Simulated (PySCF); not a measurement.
Isomers of C6H14OSi, mass 130.081 u with the commonest isotopes. Method: PBE0/pcSseg-1 in PySCF (dipole) on a GFN2-xTB geometry, gas phase. One conformer each, none proved a minimum here; rigid rotors.

Question: Order these by rotational constant B, smallest first.
A. `[CH3:1][CH2:2][CH2:3][C@H:4]([SiH3:5])[C:6]([CH3:7])=[O:8]` with C1–C2–C3–C4 180°, C2–C3–C4–Si5 -173°, C3–C4–C6–C7 -144°
B. `[CH3:1][CH2:2][CH:3]([CH2:4][CH3:5])[C:6](=[O:7])[SiH3:8]` with C1–C2–C3–C4 174°, C2–C3–C4–C5 -173°, C2–C3–C6–O7 -61°
C. `[CH3:1][CH2:2]/[CH:3]=[CH:4]\[SiH2:5][CH2:6][O:7][CH3:8]` with C1–C2–C3–C4 -107°, C3–C4–Si5–C6 170°, C4–Si5–C6–O7 60°, Si5–C6–O7–C8 179°
D. `[CH3:1][CH2:2][C@@H:3]([CH3:4])[C@H:5]1[CH2:6][O:7][SiH2:8]1` with C1–C2–C3–C4 69°, C2–C3–C5–C6 70°
E. `[CH3:1][O:2][CH2:3][C@H:4]1[CH2:5][CH2:6][SiH2:7][CH2:8]1` with C1–O2–C3–C4 -178°, O2–C3–C4–C5 66°, C3–C4–C5–C6 176°, C4–C5–C6–Si7 -39°, C5–C6–Si7–C8 14°, C6–Si7–C8–C4 13°

Answer: C (598.1 MHz), E (790.1 MHz), D (967.0 MHz), A (1072 MHz), B (1464 MHz).

Question: Order these by out-of-plane moment Σ m c² = (Ia + Ib − Ic)/2, largest first.
A. `[CH3:1][CH2:2][C@@H:3]([OH:4])[C@H:5]1[CH2:6][CH2:7][SiH2:8]1` with C1–C2–C3–O4 61°, C2–C3–O4–H 61°, C2–C3–C5–C6 77°, C3–C5–C6–C7 129°, C5–C6–C7–Si8 -9°, C6–C7–Si8–C5 8°, C3–C5–Si8–C7 -128°
B. `[CH3:1][CH2:2][C@@H:3]([CH3:4])[C@H:5]1[CH2:6][O:7][SiH2:8]1` with C1–C2–C3–C4 69°, C2–C3–C5–C6 70°
C. `[CH3:1][CH2:2][CH:3]([CH2:4][CH3:5])[C:6](=[O:7])[SiH3:8]` with C1–C2–C3–C4 174°, C2–C3–C4–C5 -173°, C2–C3–C6–O7 -61°
D. `[CH3:1][CH2:2]/[CH:3]=[CH:4]\[SiH2:5][CH2:6][O:7][CH3:8]` with C1–C2–C3–C4 -107°, C3–C4–Si5–C6 170°, C4–Si5–C6–O7 60°, Si5–C6–O7–C8 179°
E. `[CH3:1][CH2:2][CH2:3][C@H:4]([SiH3:5])[C:6]([CH3:7])=[O:8]` with C1–C2–C3–C4 180°, C2–C3–C4–Si5 -173°, C3–C4–C6–C7 -144°
F. `[CH3:1][O:2][CH2:3][C@H:4]1[CH2:5][CH2:6][SiH2:7][CH2:8]1` with C1–O2–C3–C4 -178°, O2–C3–C4–C5 66°, C3–C4–C5–C6 176°, C4–C5–C6–Si7 -39°, C5–C6–Si7–C8 14°, C6–Si7–C8–C4 13°

Answer: C (74.72 u·Å²), E (54.25 u·Å²), D (27.20 u·Å²), B (24.55 u·Å²), A (22.84 u·Å²), F (17.78 u·Å²).

Question: Order these by radius of gyration √(Σ m r²/M), smallest first.
A. `[CH3:1][CH2:2][CH2:3][C@H:4]([SiH3:5])[C:6]([CH3:7])=[O:8]` with C1–C2–C3–C4 180°, C2–C3–C4–Si5 -173°, C3–C4–C6–C7 -144°
B. `[CH3:1][CH2:2][C@@H:3]([CH3:4])[C@H:5]1[CH2:6][O:7][SiH2:8]1` with C1–C2–C3–C4 69°, C2–C3–C5–C6 70°
C. `[CH3:1][CH2:2][CH:3]([CH2:4][CH3:5])[C:6](=[O:7])[SiH3:8]` with C1–C2–C3–C4 174°, C2–C3–C4–C5 -173°, C2–C3–C6–O7 -61°
D. `[CH3:1][O:2][CH2:3][C@H:4]1[CH2:5][CH2:6][SiH2:7][CH2:8]1` with C1–O2–C3–C4 -178°, O2–C3–C4–C5 66°, C3–C4–C5–C6 176°, C4–C5–C6–Si7 -39°, C5–C6–Si7–C8 14°, C6–Si7–C8–C4 13°
E. `[CH3:1][CH2:2]/[CH:3]=[CH:4]\[SiH2:5][CH2:6][O:7][CH3:8]` with C1–C2–C3–C4 -107°, C3–C4–Si5–C6 170°, C4–Si5–C6–O7 60°, Si5–C6–O7–C8 179°

Answer: C (2.141 Å), B (2.236 Å), A (2.265 Å), D (2.372 Å), E (2.660 Å).

| SMILES | point group | Ia (u·Å²) | Ib (u·Å²) | Ic (u·Å²) | κ | μa (D) | μb (D) | μc (D) |
| --- | --- | --- | --- | --- | --- | --- | --- | --- |
| CC[C@@H](C)[C@H]1CO[SiH2]1 | C1 | 152.15 | 522.60 | 625.65 | -0.87 | 1.63 | 0.82 | 0.60 |
| CC/C=C\[SiH2]COC | C1 | 102.42 | 845.01 | 893.02 | -0.99 | 0.13 | 0.17 | 0.95 |
| CCC(CC)C(=O)[SiH3] | near Cs | 325.62 | 345.12 | 521.30 | 0.70 | 0.58 | 0.05 | 2.21 |
| CCC[C@H]([SiH3])C(C)=O | C1 | 249.80 | 471.50 | 612.81 | -0.59 | 0.05 | 0.78 | 2.55 |
| CC[C@@H](O)[C@H]1CC[SiH2]1 | C1 | 153.30 | 520.16 | 627.78 | -0.87 | 0.02 | 1.06 | 1.16 |
| COC[C@H]1CC[SiH2]C1 | C1 | 109.71 | 639.66 | 713.81 | -0.96 | 0.79 | 0.69 | 0.62 |

Run times: 6 timed runs behind this (PBE0/pcSseg-1 NMR shielding; inputs of 22 atoms) took 33 to 98 s of wall time each (median 79 s), on one thread of Arm Neoverse N1 or Arm Neoverse V2. The hosts were shared with other jobs, which can slow a run.
